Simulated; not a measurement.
**Energy profile**

The step: CH₈N₂Si ([CH3][NH][SiH2][NH2]) → CH₅NSi ([CH3][N][SiH2]) + NH₃ (still joined by a long Si–N bond); bonds formed: N2–H5; bonds broken: N3–H5; bonds weakened to dative contacts: Si1–N2 (atoms numbered as in the saddle structure below).

```json
{"atom": "Si1", "x (Å)": "0.0912", "y (Å)": "0.7507", "z (Å)": "0.7995"}
{"atom": "N2", "x (Å)": "1.5818", "y (Å)": "-0.3601", "z (Å)": "0.9348"}
{"atom": "N3", "x (Å)": "-0.3372", "y (Å)": "-0.2021", "z (Å)": "-0.4686"}
{"atom": "C4", "x (Å)": "-1.3991", "y (Å)": "-0.2930", "z (Å)": "-1.4200"}
{"atom": "H5", "x (Å)": "0.9764", "y (Å)": "-0.7792", "z (Å)": "0.0269"}
{"atom": "H6", "x (Å)": "0.6358", "y (Å)": "2.1396", "z (Å)": "0.6584"}
{"atom": "H7", "x (Å)": "-0.5819", "y (Å)": "0.7050", "z (Å)": "2.1371"}
{"atom": "H8", "x (Å)": "1.6495", "y (Å)": "-0.9815", "z (Å)": "1.7317"}
{"atom": "H9", "x (Å)": "2.4920", "y (Å)": "0.0237", "z (Å)": "0.7107"}
{"atom": "H10", "x (Å)": "-1.4088", "y (Å)": "0.5358", "z (Å)": "-2.1434"}
{"atom": "H11", "x (Å)": "-1.3020", "y (Å)": "-1.2134", "z (Å)": "-2.0071"}
{"atom": "H12", "x (Å)": "-2.3977", "y (Å)": "-0.3253", "z (Å)": "-0.9603"}
```

Electronic energies by CCSD(T) at an estimated basis limit (MP2 extrapolated from triple and quadruple zeta, plus CCSD(T) − MP2 in triple zeta), on PBE0-D4/def2-TZVP structures; CH₈N₂Si, closed shell; no counterpoise correction. Program: an electronic-structure code. Basis: def2-TZVPP and def2-QZVPP. Cores are frozen in the correlated methods. Extrapolation: Hartree–Fock as exp(−7.88 √X), correlation as X^−2.97.

(1) Give the profile in kJ/mol, counted from the start structure. (To be estimated.)

The T1 diagnostic stays at or below 0.017. The restricted Hartree–Fock reference is unstable towards an unrestricted one at one or more of these structures.

## Answers

(1) The calculation gives:
| point | kJ/mol |
| --- | --- |
| start structure | 0.0 |
| saddle | 224.8 |
| end structure | 205.7 |
| separated: CH₅NSi (linked as [CH3][N][SiH2]; Si1, N3, C4, H6, H7, H10, H11, H12; singlet) + NH₃ (N2, H5, H8, H9; singlet) | 277.6 |

For scale, one of the runs: CCSD(T)/def2-TZVPP, 247 basis functions, launched by `dft run in.yaml --threads 4 --pin off --events-out ev --progress --plain --max-ram 9574MiB`. The run took 110 s on 4 CPU threads of an Arm Neoverse V2 (shared host), with 5.1 GiB of host memory at its peak.
